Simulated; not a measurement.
Someone proposes this structure and relaxes it. [B5]−, start arrangement: square pyramid.

```xyz
5

B      1.2022     0.0000    -0.2414
B      0.0000     1.2022    -0.2414
B     -1.2022     0.0000    -0.2414
B      0.0000    -1.2022    -0.2414
B      0.0000     0.0000     0.9657
```
Charge -1, spin multiplicity 1.

Task: What does the optimisation end at, by B3LYP (VWN5)-D3(BJ)/def2-TZVPD, restricted?

Result: After 5 energy evaluations the energy has fallen by 32.90 kJ/mol and the network of the start is kept, and the end is three-dimensional, 8 bonds (4 B with 3 neighbours, 1 B with 4 neighbours). The end point (C4v): first-order saddle, 294i cm⁻¹. The lowest imaginary mode moves mainly B1, B2, B3, B4. The symmetry of the start probably held the run here.
Followed downhill from there, the structure relaxes by a further 15.00 kJ/mol and now the bonds are those of the previous point: three-dimensional, 8 bonds (4 B with 3 neighbours, 1 B with 4 neighbours) (now against before: B–B 1.52/1.65/1.82 against 1.60/1.65 Å; sorted bond angles differing by up to 15°; B–B–B–B torsions 29/41° against 0/53°). The end point (C2v): first-order saddle, 472i cm⁻¹. The lowest imaginary mode moves mainly B5, B2, B4.
Displaced along the imaginary mode, the structure relaxes by a further 28.07 kJ/mol and now the atoms rearrange to a network that is three-dimensional, 7 bonds (1 B with 2 neighbours, 4 B with 3 neighbours), SMILES B1=[B-]2B3B1B32. No longer counted as bonds: B2–B5 (1.82 → 2.23 Å). The end point (C2v): minimum.

Final geometry:
```xyz
5

B      1.1549    -0.0084     0.0044
B      0.0000     1.2298    -0.6431
B     -1.1549    -0.0084     0.0044
B      0.0000    -0.9914    -0.4186
B      0.0000    -0.2215     1.0531
```

Another start of this set ends 298.1 kJ/mol lower at this level (planar, 7 bonds (2 B with 2 neighbours, 2 B with 3 neighbours, 1 B with 4 neighbours); C2v). The multiplicity was held at 1; other spin states were not compared, and one may lie lower. Bonds are judged by distance (1.2 times the sum of covalent radii, 1.32 for bridging hydrogen, 1.5 where pieces are held stiffly; atoms across a flat four-ring of two O, N, S or halogen bridges, and doubly bridged s-block atoms, are not joined).
